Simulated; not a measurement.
Trial structure: C3H9SeSi (intended: SMILES C[Si](C)(C)[Se]), flat 2D drawing taken as the geometry.

```xyz
14

C     -2.0065     0.5252     0.0000
Si     0.0000     0.5252     0.0000
C      2.0065     0.5252     0.0000
C      0.0000    -1.4812     0.0000
Se     0.0000     2.5317     0.0000
H     -3.0924     0.5252     0.0000
H     -2.0065     1.6112     0.0000
H     -2.1389    -0.5528     0.0000
H      3.0928     0.5252     0.0000
H      2.0065     1.6116     0.0000
H      2.1389    -0.5532     0.0000
H      0.0000    -2.5664     0.0000
H      1.0770    -1.6135     0.0000
H     -1.0774    -1.6136     0.0000
```
Charge 0, spin multiplicity 2.

**Question.** Does this structure survive relaxation with PBE0/def2-TZVP, unrestricted as run, and what comes out?

**Answer.** After 115 energy evaluations the energy has fallen by 13.12 eV and it ends as a complex of C2H6SeSi + CH3 (closest contact H10···H13 2.7 Å). Against the intended bonding: No longer counted as bonds: Si2–C3 (2.01 → 4.65 Å). The end point (Cs): very flat minimum (lowest mode 14 cm⁻¹; its symmetry is not resolved).

Final geometry:
```xyz
14

C     -2.9089     0.4173     0.0285
Si    -1.0587     0.6158     0.0395
C      3.5698     0.1510     0.0226
C     -0.2228    -1.0405    -0.0829
Se    -0.0718     2.4476     0.1707
H     -3.2255    -0.2039     0.8725
H     -3.4064     1.3844     0.0906
H     -3.2285    -0.0939    -0.8851
H      3.9690    -0.1561    -0.9336
H      2.8207     0.9297     0.0742
H      3.9583    -0.2899     0.9296
H     -0.5315    -1.6793     0.7507
H      0.8625    -0.9362    -0.0720
H     -0.5262    -1.5463    -1.0052
```

Another start of this set ends 1.98 eV lower at this level (the intended structure, SMILES C[Si](C)(C)[Se]; Cs). At the end point <S²> = 0.75. The run left the plane of its flat start without a push: numerical noise or an electronic solution of lower symmetry broke it. Which piece holds the spin is not read from the run. Distances between the pieces and their soft modes are only loosely converged. Bonds are judged by distance (1.2 times the sum of covalent radii, 1.32 for bridging hydrogen, 1.5 where pieces are held stiffly; atoms across a flat four-ring of two O, N, S or halogen bridges, and doubly bridged s-block atoms, are not joined).
